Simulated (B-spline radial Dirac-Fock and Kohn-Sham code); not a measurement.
# Auger decay of the 3d3/2 hole in Cm⁵⁺

System: the Cm⁵⁺ ion, configuration [Rn] 5f5, inside a Watson sphere of charge -5 and radius 2.7 Å (a model of the Madelung potential; inside it an electron's potential energy is raised by 26.7 eV).

These are calculated numbers from a radial atomic solver; the model is one-electron (LDA, Dirac) transition rates at Dirac-Fock energies. Kinetic energies are configuration averages from the vacuum level; the two-hole energies are estimated from single-hole states.

```tsv
transition	kinetic energy (eV)	width (meV)	share (%)
M4-M5O4	15.73	193	4.8
M4-M5O5	27.71	29.2	0.7
M4-M5O6	150.6	85.6	2.1
M4-N1N4	1521.6	111	2.8
M4-N2N4	1708.6	101	2.5
M4-N1N6	1955.6	69.0	1.7
M4-N3N4	2000.8	189	4.7
M4-N2N6	2139.6	54.7	1.4
M4-N2N7	2151.8	31.2	0.8
M4-N4N4	2289.6	178	4.5
M4-N4N5	2342.9	346	8.7
M4-N4N6	2728.0	223	5.6
M4-N4N7	2738.4	261	6.5
M4-N5N6	2778.6	268	6.7
M4-N4O3	2989.2	45.8	1.1
M4-N4O4	3105.3	61.1	1.5
M4-N4O5	3116.3	70.0	1.8
M4-N5O4	3158.3	47.2	1.2
M4-N6N6	3160.5	267	6.7
M4-N6N7	3173.5	761	19.1
M4-N6O4	3541.1	33.6	0.8
M4-N6O5	3552.5	51.2	1.3
M4-N7O4	3554.8	32.0	0.8
M4-N6O7	3676.7	31.4	0.8
```

The listed channels hold 89 % of the non-radiative rate. Summed by principal shells, of 3.99 eV in all: MNN 74.5 %, MNO 15.5 %, MMO 8.0 %, MOO 0.9 %, MNP 0.7 %, MMP 0.3 %.
